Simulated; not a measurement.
Problem. The rutherfordium ion Rf3+, [Rn] 5f14 7s1. Calculated with a radial shooting solver on a logarithmic mesh with Libxc functionals: non-relativistic Kohn-Sham, exchange-only B88, spin-polarised, spherical densities, point nucleus. Every spin shell is full or empty, so the densities are truly spherical. Functionals are evaluated on that one density, not self-consistently. Rank these orbital-free kinetic functionals by their error against the exact value of the orbitals, and give that value: Thomas-Fermi, von Weizsacker, TF + vW, TF + vW/9, TF + vW/5, LC94, revAPBEK, Perdew 92, Pearson, LKT, PG1, DePristo-Kress.

Solution. Exact: 34335.4 hartree. From best to worst, with 100 (|E| - |E exact|)/|E exact| (equal figures are ties): LC94 +0.04, revAPBEK +0.18, DePristo-Kress -0.19, Perdew 92 -0.62, TF + vW/9 -0.63, Pearson -0.76, TF + vW/5 +2.25, Thomas-Fermi -4.23, PG1 +11.22, LKT +14.43, TF + vW +28.17, von Weizsacker -67.60.

Cost: the run behind this took 0.28 s of wall time on one thread (processor not recorded).
